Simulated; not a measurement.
Be2+, 2 electrons, occupied as [He].

Method: scalar-relativistic Kohn-Sham, revPBE, spin-polarised, spherical densities, finite nucleus; Fermi nuclear charge, rms radius 2.519 fm; computed with a radial shooting solver on a logarithmic mesh with Libxc functionals.

Energy parts (hartree):
| part | energy |
|---|---|
| total | -13.65559 |
| kinetic | 13.61704 |
| electron-nucleus | -29.49815 |
| Hartree | 4.53696 |
| exchange-correlation | -2.31143 |

Orbitals (lengths in bohr, moments of r in powers of bohr; <r^-3> diverges for s and p1/2; r(max) is where P^2 peaks):
orbital  occ.  eigenvalue (hartree)  <r^-3>   <r^2>  r(max)
1s          2              -4.86731       -  0.2364  0.2650

The highest occupied level is 1s at -132.45 eV. For comparison, the ionisation energy in NIST's Atomic Spectra Database is 153.90 eV (theoretical). In exact Kohn-Sham theory the highest level is minus the ionisation energy, but local and semilocal functionals leave it too shallow, through self-interaction and a potential that decays too fast; potentials with the right tail come closer. The electron density at the nucleus is 35.07 e/bohr^3 (large components only). Summed over all electrons, <r^2> = 0.4729 bohr^2, which gives a Langevin (diamagnetic) susceptibility term of -0.375 x 10^-6 cm^3/mol. The density falls to 0.001 e/bohr^3 at r = 1.47 bohr.

Time and hardware: the calculation behind this needed 0.04 s (wall time) on one thread (processor not recorded).
